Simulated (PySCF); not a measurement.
# Partial charges of Ni(CS)(CO)3

Ni(CS)(CO)3, C4NiO3S (singlet state).
Geometry (PBE0-D3(BJ)/def2-SVP, Å), atoms numbered from 1 in this order:
```
atom  x, y, z in Å
Ni1    0.001   -0.010   -0.027
C2    -0.023    0.005    1.759
S3    -0.027    0.015    3.301
C4     1.719   -0.024   -0.615
O5     2.805   -0.028   -0.955
C6    -0.814    1.472   -0.691
O7    -1.318    2.411   -1.087
C8    -0.842   -1.487   -0.666
O9    -1.367   -2.423   -1.045
```

Density: PBE0/pcSseg-1 (pcSseg-2 on Ni) (PySCF); schemes: Mulliken, IAO, Hirshfeld and ESP-fitted. Isolated species at its PBE0-D3(BJ)/def2-SVP geometry, gas phase.

Task: Which atoms carry the lowest charge in the Mulliken, IAO, Hirshfeld and ESP-fitted schemes?

Result: The schemes don't all agree: Mulliken Ni1 (-0.663); IAO C2 (-0.430); Hirshfeld O5, O7 and O9 (-0.099); ESP-fitted Ni1 (-0.665).

Task: At which atom do the 4 schemes differ most?

Result: At Ni1: from -0.665 (ESP-fitted) to +0.656 e (IAO), 1.321 e apart.

Task: Which atoms carry the highest charge in the Mulliken, IAO, Hirshfeld and ESP-fitted schemes?

Result: The schemes don't all agree: Mulliken C4 (+0.357); IAO Ni1 (+0.656); Hirshfeld Ni1 (+0.116); ESP-fitted C4 (+0.393).

Task: Give the atomic charges in each scheme.

Result: In e:

```
atom                environment  Mulliken     IAO  Hirshfeld  ESP-fitted
 Ni1       nickel bonded to 4 C    -0.663  +0.656     +0.116      -0.665
  C2  carbon bonded to Ni and S    +0.018  -0.430     -0.095      +0.028
  S3         sulfur bonded to C    +0.129  +0.201     +0.049      +0.076
  C4  carbon bonded to Ni and O    +0.357  +0.075     +0.076      +0.393
  O5         oxygen bonded to C    -0.183  -0.217     -0.099      -0.205
  C6  carbon bonded to Ni and O    +0.354  +0.075     +0.076      +0.390
  O7         oxygen bonded to C    -0.183  -0.217     -0.099      -0.203
  C8  carbon bonded to Ni and O    +0.353  +0.075     +0.076      +0.389
  O9         oxygen bonded to C    -0.183  -0.217     -0.099      -0.203
```

Mean size of the charges over all atoms: ESP-fitted 0.284 e, Mulliken 0.269 e, IAO 0.240 e, Hirshfeld 0.087 e. Each set sums to the total charge, 0, to within 0.001 e. The Hirshfeld scheme weights the molecular density at each point by an atom's share of the summed free-atom densities. The ESP scheme fits charges at the nuclei, held to the total charge, to the electrostatic potential on points at 1.4 to 2.0 times the van der Waals radii.

Task: How many electrons does the IAO scheme count on S3?

Result: Z − q = 16 − (+0.201) = 15.799.

Task: Sum the charges by element, for elements with more than one atom.

Result: 
```json
{"element": "C", "atoms": "4", "Mulliken": "+1.082", "IAO": "-0.205", "Hirshfeld": "+0.133", "ESP-fitted": "+1.200"}
{"element": "O", "atoms": "3", "Mulliken": "-0.548", "IAO": "-0.652", "Hirshfeld": "-0.297", "ESP-fitted": "-0.611"}
```

Task: How closely do the schemes follow one another over all atoms?

Result: Correlation coefficient and root-mean-square difference: Mulliken with ESP-fitted 1.00, 0.030 e; IAO with Hirshfeld 0.86, 0.228 e; Hirshfeld with ESP-fitted 0.27, 0.326 e; Mulliken with Hirshfeld 0.24, 0.313 e; IAO with ESP-fitted -0.23, 0.502 e; Mulliken with IAO -0.25, 0.492 e.

Cost: the PBE0/pcSseg-1 Ni:pcSseg-2 NMR shielding run behind this (9 atoms in its input) took 63 s on one thread of Arm Neoverse V1, with a peak memory of 1.1 GiB. The host was shared with other jobs.
